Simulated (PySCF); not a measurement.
Vertical excitation energies

Species: BiMe2Ph, C₈H₁₁Bi.
Bonds: Bi1–C2, Bi1–C6, Bi1–C10, C10–C11, C10–C15, C11–C12, C12–C13, C13–C14, C14–C15. Hydrogens: H3, H4, H5 on C2; H7, H8, H9 on C6; H16 on C11; H17 on C12; H18 on C13; H19 on C14; H20 on C15.

Method: TDDFT B3LYP/def2-SVPD, vertical, gas phase, core orbitals frozen in the response, def2 core potentials past Kr (PySCF 2.14.0, density-fitted response routines). Isolated species at its PBE0-D3(BJ)/def2-SVP geometry (one conformer only). Spin–orbit coupling is left out.

```csv
state,E (eV),ν̃ (cm⁻¹),f,"main configurations (H = HOMO, L = LUMO)"
S1,5.06,40820,0.023,H→L (94%)
S2,5.25,42330,0.0048,"H-2→L (42%), H-1→L+1 (38%), H-1→L (12%)"
S3,5.34,43080,0.0000,H→L+1 (95%)
S4,5.58,44980,0.0059,"H→L+2 (43%), H-1→L (39%)"
S5,5.67,45740,0.280,"H→L+2 (48%), H-1→L (35%)"
S6,5.74,46330,0.0019,"H-1→L+2 (79%), H-3→L (15%)"
S7,5.93,47840,0.023,"H→L+3 (70%), H-3→L (28%)"
S8,6.02,48590,0.070,"H-3→L (46%), H→L+3 (20%), H-1→L+2 (14%)"
S9,6.05,48820,0.049,"H-2→L+2 (55%), H→L+4 (29%)"
S10,6.06,48860,0.069,"H→L+4 (46%), H-2→L+2 (36%)"
```

Triplets (Tamm–Dancoff): T1 4.09 eV, H-1→L (43%), H-2→L+1 (32%); T2 4.58 eV, H→L (87%), H→L+3 (8%); T3 4.66 eV, H-2→L (44%), H-1→L+1 (32%); T4 4.67 eV, H-2→L+1 (48%), H-1→L (30%), H-1→L+1 (13%).

The lowest singlet comes at 245 nm (488 kJ/mol) in the ultraviolet; it is weak; its leading configuration is HOMO→LUMO (94%). The most intense listed level is S5 at 5.67 eV (219 nm, f = 0.280), 0.61 eV above S1. S9/S10 lie within about 0.01 eV of each other. Löwdin shares by element: HOMO bismuth 52%, carbon 35% or more; LUMO carbon 40% or more, bismuth 17% (atoms not listed hold the other 42%). Orbital energies (eV): HOMO-3 -7.61, HOMO-2 -7.05, HOMO-1 -6.86, HOMO -6.59, LUMO -0.73, LUMO+1 -0.43, LUMO+2 -0.23. Weighted by f, the mean energy of these states is 5.78 eV. No computed singlet lies in the visible range (380 to 750 nm); the lowest, at 245 nm, stands 1.80 eV above its violet end (3.26 eV). Orbitals of the list HOMO-3 to LUMO+2 that lie within 0.01 eV of each other are written together with a slash and their weights summed (≥ marks a lower bound); for degenerate orbitals outside that list single weights are arbitrary. Singlets were solved by full linear response, triplets in the Tamm–Dancoff approximation.

Timing: the TDDFT B3LYP/def2-SVPD run behind this (20 atoms in its input) took 1.8 min of wall time on one thread of Arm Neoverse V1, with a peak memory of 1.4 GiB. The host was shared with other jobs.
